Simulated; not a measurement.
Ru4+, configuration [Kr] 4d4 (the NIST ground configuration). Calculated with a radial shooting solver on a logarithmic mesh with Libxc functionals: scalar-relativistic Kohn-Sham, SCAN, spin-unpolarised, spherical densities, finite nucleus; meta-GGA in the generalised Kohn-Sham scheme; Fermi nuclear charge, rms radius 4.4809 fm.

Normalised radial functions P(r) = r R(r), r in bohr:

r	3s	3p	4s
0.001487	0.1325	0.0030	0.0559
0.00169	0.1482	0.0038	0.0625
0.001936	0.1666	0.0048	0.0703
0.0022	0.1858	0.0061	0.0784
0.002521	0.2082	0.0077	0.0878
0.002865	0.2312	0.0097	0.0976
0.003283	0.2579	0.0124	0.1088
0.003731	0.2849	0.0156	0.1202
0.004274	0.3158	0.0199	0.1332
0.004858	0.3465	0.0250	0.1462
0.005566	0.3807	0.0318	0.1606
0.006326	0.4140	0.0399	0.1746
0.007247	0.4497	0.0507	0.1896
0.008237	0.4827	0.0633	0.2035
0.009437	0.5160	0.0800	0.2175
0.01073	0.5441	0.0993	0.2293
0.01229	0.5685	0.1247	0.2395
0.01397	0.5841	0.1537	0.2459
0.016	0.5899	0.1911	0.2482
0.01819	0.5822	0.2331	0.2447
0.02067	0.5586	0.2827	0.2345
0.02368	0.5124	0.3440	0.2146
0.02691	0.4460	0.4102	0.1861
0.03083	0.3482	0.4891	0.1443
0.03505	0.2291	0.5702	0.0935
0.04015	0.0736	0.6614	0.0273
0.04563	-0.0963	0.7478	-0.0449
0.05228	-0.2952	0.8341	-0.1291
0.05942	-0.4893	0.9025	-0.2107
0.06808	-0.6870	0.9513	-0.2929
0.07737	-0.8460	0.9633	-0.3576
0.08864	-0.9613	0.9273	-0.4018
0.1007	-0.9968	0.8357	-0.4104
0.1154	-0.9349	0.6675	-0.3747
0.1312	-0.7695	0.4389	-0.2936
0.1503	-0.4775	0.1253	-0.1570
0.1708	-0.1060	-0.2237	0.0111
0.1957	0.3545	-0.6219	0.2114
0.2224	0.8052	-0.9906	0.3950
0.2548	1.2439	-1.3350	0.5512
0.2896	1.5642	-1.5773	0.6295
0.3292	1.7501	-1.7095	0.6150
0.3771	1.7811	-1.7162	0.4849
0.4286	1.6613	-1.6021	0.2603
0.4911	1.4119	-1.3793	-0.0588
0.5582	1.1142	-1.1132	-0.3975
0.6395	0.7900	-0.8166	-0.7342
0.7268	0.5211	-0.5617	-0.9843
0.8327	0.3025	-0.3444	-1.1372
0.9464	0.1626	-0.1971	-1.1623
1.084	0.0750	-0.0982	-1.0704
1.232	0.0317	-0.0453	-0.9029
1.412	0.0110	-0.0174	-0.6844
1.605	0.0034	-0.0060	-0.4784
1.838	0.0008	-0.0016	-0.2955
2.089	0.0002	-0.0004	-0.1687
2.394	0.0000	-0.0001	-0.0816
2.721	0.0000	0.0000	-0.0360
3.117	0.0000	0.0000	-0.0129
3.543	0.0000	0.0000	-0.0041
4.059	0.0000	0.0000	-0.0010
4.613	0.0000	0.0000	-0.0002

3s: eigenvalue -617.63 eV, 2 radial nodes at r = 0.0425, 0.176 bohr, <r> = 0.402 bohr, 90 % of the charge inside 0.592 bohr. 3p: eigenvalue -506.54 eV, 1 radial node at r = 0.158 bohr, <r> = 0.402 bohr, 90 % of the charge inside 0.606 bohr. 4s: eigenvalue -129.46 eV, 3 radial nodes at r = 0.0422, 0.169, 0.480 bohr, <r> = 1.01 bohr, 90 % of the charge inside 1.46 bohr.

Timing: the calculation behind this needed 0.12 s (wall time) on one thread (processor not recorded).
